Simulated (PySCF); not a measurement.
Input for PySCF:
```python
from pyscf import gto, scf, dft

mol = gto.Mole()
mol.atom = '''
    Sb    0.25295567    0.06544978    0.31385498
    C     0.53979830    0.01924174   -1.83543025
    H     0.49610308   -1.02015495   -2.15718984
    H     1.50676376    0.43830075   -2.10179639
    H    -0.26065549    0.57873176   -2.31646546
    C    -1.86924020   -0.36322167    0.18592401
    H    -2.02990652   -1.17139200   -0.52555142
    H    -2.37177718    0.53484285   -0.17005449
    H    -2.26461561   -0.63438742    1.16149102
'''
mol.basis = 'sto-3g'
mol.charge = 1
mol.verbose = 4
mol.build()

mf = dft.RKS(mol)
mf.xc = 'pbe0'
mf.kernel()
```

Task: Predict the nuclear repulsion energy from PBE0/STO-3G run with PySCF.

Result: 240.6718 Eh

Task: What Mulliken (on the basis functions themselves) charges in atom order does PBE0/STO-3G give?

Result: Sb1 0.97, C2 -0.39, H3 0.14, H4 0.14, H5 0.13, C6 -0.39, H7 0.13, H8 0.14, H9 0.14

Task: What is the computed total energy (PBE0/STO-3G)?

Result: -6331.7123 Eh

Task: Predict the HOMO energy from PBE0/STO-3G.

Result: -11.78 eV

Task: Estimate the number of basis functions that PBE0/STO-3G returns for this input.

Result: 43

Task: Estimate the HOMO-LUMO gap that PBE0/STO-3G returns for this input.

Result: 3.16 eV
